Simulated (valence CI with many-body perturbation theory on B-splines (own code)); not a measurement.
# Es³⁴⁺: key properties

Computed by relativistic CI+MBPT: five valence electrons over a frozen Dirac-Fock core [Kr] 4d10 4f14, radial functions for each j: 9 s, 9 p, 8 d, 6 f, 3 g, 1 h, with the one-electron correlation potential Σ1, the two-electron term Σ2, the three-electron term Σ3, Breit, model QED; selected CI, second order for the rest (own B-spline code, finite nucleus).

The last digits are not significant, and no measured levels were compared; by estimate large intervals hold to a few tenths of a per cent, small ones and those within an open d or f shell to about a per cent. The list stops below the first excitations out of the core.

Levels are named by their leading jj configuration (3d3/2^4 stands for four electrons in 3d with j = 3/2), which in mixed levels can hold well under half, so a name can repeat and another be missing.

Rates and lifetimes use the calculated energies. Strong lines usually hold to 10 to 20 %, long lifetimes can be off by a factor of two.

Question: What is the ground level?

Answer: (5s^2 5p1/2^2 5p3/2) J=3/2, composition 48 % 5s2.5p3 2P° + 27 % 5s2.5p3 2D° + 24 % 5s2.5p3 4S°, g = 1.349.

Question: Where does the other parity begin?

Answer: At (5s^2 5p1/2^2 5d3/2) J=3/2, 126.53 eV.

Question: What is the ionisation energy?

Answer: 1169.8 eV; NIST lists 1180 ± 60 eV (theoretical).

Question: Among levels below 232.59 eV, which E1 lines absorb most strongly from the ground level?

Answer: to (5s 5p1/2^2 5p3/2^2) J=3/2 at 6.093 nm, f = 0.518; to (5s^2 5p1/2^2 5d5/2) J=5/2 at 8.188 nm, f = 0.512; to (5s 5p1/2^2 5p3/2^2) J=5/2 at 6.450 nm, f = 0.213.

Question: How well does LS coupling describe the low levels?

Answer: Among the lowest 10 levels the leading LS term, summed over configurations, holds 61 % on average. For single configurations the figures are 60 % in LS and 98 % in jj coupling. Terms mix most in the J = 5/2 level at 151.42 eV, where the leading one holds 34 %.

Timing: the run behind this took 2.8 min (wall time) on one thread of Arm Neoverse V1. The host was shared with other jobs, which can slow a run.
